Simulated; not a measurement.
Reactions of C3H5AlCl2, SMILES `C=C[CH2][Al]([Cl])[Cl]`.

Program: an electronic-structure code. Geometries: PBE0-D4/def2-TZVP. ΔE: electronic, gas phase. CCSD(T)/CBS adds triple-zeta CCSD(T) − MP2 to the extrapolated MP2 energy (def2 sets, frozen cores). This one scheme is used for every species, atoms too. DFT in def2-TZVPP. Open shells (•) are unrestricted, without spin–orbit coupling. Spin–orbit coupling would lower the free atoms: a little for Al, C, Cl. One conformer a species, not always the lowest.

| reaction | PBE-D4 (eV) | CCSD(T)/CBS(def2) (eV) |
| --- | --- | --- |
| `C=C[CH2][Al]([Cl])[Cl]` + H₂ → `C=C[CH2][AlH][Cl]` + HCl | 1.42 | 1.50 |
| `C=C[CH2][Al]([Cl])[Cl]` + H₂ → `[CH3][Al]([Cl])[Cl]` + `C=C` | -0.46 | -0.58 |
| `C=C[CH2][Al]([Cl])[Cl]` → `C=[CH][Al]([Cl])[Cl]` + `[CH2]` (triplet) | 4.68 | 4.52 |
| `C=C[CH2][Al]([Cl])[Cl]` + H₂S → `[SH][Al]([Cl])[Cl]` + `C=CC` | -1.04 | -1.12 |
| `C=C[CH2][Al]([Cl])[Cl]` → Al• + 3 C• + 2 Cl• + 5 H• | 45.45 | 44.57 |
| `C=C[CH2][Al]([Cl])[Cl]` + CH₃OH → `C[O][Al]([Cl])[Cl]` + `C=CC` | -1.16 | -1.32 |
| `C=C[CH2][Al]([Cl])[Cl]` + CH₄ → `C[CH2][Al]([Cl])[Cl]` + `C=C` | 0.38 | 0.29 |
| `C=C[CH2][Al]([Cl])[Cl]` + H–F → `C=C[CH2][Al]([F])[Cl]` + HCl | -0.17 | -0.19 |
| `C=C[CH2][Al]([Cl])[Cl]` + `CCNCC` → `C=CCN(CC)CC` + `[Cl][AlH][Cl]` | 0.74 | 0.64 |
| `C=C[CH2][Al]([Cl])[Cl]` + `C=N` → `C=CN=C` + `[CH3][Al]([Cl])[Cl]` | -0.15 | -0.10 |

Largest T1 diagnostic: 0.018, for Al•.

Wall-clock times of runs on species here (2 to 23 atoms): PBE-D4/def2-TZVPP single point (22 runs), 0.1 to 5.5 s each on 2 to 4 threads, plus one NVIDIA H100 GPU for one of the runs; PBE0-D4/def2-TZVP vibrational analysis (21 runs), 0.15 s to 5 min each on 2 to 4 threads. They ran on various AMD EPYC, Arm Neoverse and Intel Xeon processors (where recorded). Some hosts and some GPUs were shared, so the times are rough. The program was a development build.
